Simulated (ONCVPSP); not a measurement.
**Cutoff test, mendelevium (Md), ONCV**

Md, optimised norm-conserving Vanderbilt (ONCV), made with ONCVPSP 4.0.1 (PBE, scalar-relativistic). Core [Xe] 4f14 5d10 5f12, reference 6s2 6p6 6d1 7s2. Waves: 6s+7s: rc 2.30 bohr, ncon 3, nbas 7, qcut 4.4 1/bohr, 2 projectors; 6p: rc 2.20 bohr, ncon 4, nbas 9, qcut 5.5 1/bohr, local; 6d: rc 4.00 bohr, ncon 4, nbas 8, qcut 3.8 1/bohr, 2 projectors, debl 3.9 Ha. Local part: the p channel. Core correction: Teter function, fcfact 4, rcfact 1.25.

Task: For each optimised wave give the share of its norm inside rc, the residual kinetic energy above qcut (Ha) and the cutoffs (Ha) for errors of 10, 1, 0.1 and 0.01 mHa per electron.

Result:

```
         wave  norm inside rc  residual KE  10 mHa  1 mHa  0.1 mHa  0.01 mHa
           6s           0.989      5.7e-06     3.8    5.0      6.1       8.1
           7s           0.133      5.2e-05     3.0    4.3      8.9      29.6
           6p           0.886      9.0e-06     5.1    7.1     12.2      15.0
           6d           0.741      6.3e-07     3.6    4.8      5.7       6.6
d projector 2           0.205      2.8e-04     6.4    7.3     15.8      21.1
```

The occupied waves need 7.1 Ha and 12 Ha for 1 and 0.1 mHa. Note: no bound ghost flagged; GHOST(+) flagged for d at 115.9 eV. 2 of 4 tests not solved or not reliable.

Timing: the ONCVPSP run behind this took 5.4 s of wall time on one thread (processor not recorded).
